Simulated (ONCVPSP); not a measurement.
BLYP ONCV dataset for Sm (Z = 62), fully relativistic all-electron reference.

ONCVPSP 4.0.1 was run on this input:

```
# ATOM AND REFERENCE CONFIGURATION
# atsym  z   nc   nv     iexc    psfile
  Sm 62.00    8    4  -106131      upf
#
#   n    l    f
    1    0    2.00
    2    0    2.00
    2    1    6.00
    3    0    2.00
    3    1    6.00
    3    2   10.00
    4    0    2.00
    4    1    6.00
    4    2   10.00
    4    3    6.00
    5    0    2.00
    5    1    6.00
#
# PSEUDOPOTENTIAL AND OPTIMIZATION
# lmax
    3
#
#   l,   rc,      ep,       ncon, nbas, qcut
    0    2.35    0.00    5    7    5.90
    1    1.65    0.00    5    9    4.90
    2    1.05    0.00    4    9   17.40
    3    1.00    0.00    5   10   19.40
#
# LOCAL POTENTIAL
# lloc, lpopt,  rc(5),   dvloc0
    4    5    1.00    0.00
#
# VANDERBILT-KLEINMAN-BYLANDER PROJECTORs
# l, nproj, debl
    0    2    2.30
    1    2    2.10
    2    2    2.00
    3    2    1.40
#
# MODEL CORE CHARGE
# icmod, fcfact, rcfact
    0    0.00    0.00
#
# LOG DERIVATIVE ANALYSIS
# epsh1, epsh2, depsh
   -7.00    5.00    0.04
#
# OUTPUT GRID
# rlmax, drl
    6.00    0.01
#
# TEST CONFIGURATIONS
# ncnf
    4
# nvcnf
#   n    l    f
    5
    4    2   10.00
    4    3    6.00
    5    0    2.00
    5    1    6.00
    6    0    2.00
#
    5
    4    2   10.00
    4    3    6.00
    5    0    2.00
    5    1    6.00
    6    0    1.00
#
    4
    4    2   10.00
    4    3    5.00
    5    0    2.00
    5    1    6.00
#
    6
    4    2   10.00
    4    3    6.00
    5    0    2.00
    5    1    6.00
    6    0    1.00
    6    1    1.00
#
```

Command:

```bash
oncvpspr.x < Sm.dat > Sm.out
```

Resulting log (shortened: citation, most of the input echo, consistency checks and plot data are left out):

```
ONCVPSP  (Optimized Norm-Conservinng Vanderbilt PSeudopotential)
relativistic version 4.0.1

test_data: must have ncon+3 <= nbas <= ncon+5, l=   0
 for nproj=2
ERROR: test_data found   1 ERROR; stopping
```

The run stopped because the input breaks a rule of the program on the basis size: nbas must lie between ncon + 3 and ncon + 5.

The run took about 0.01 s on one core of a shared server CPU.
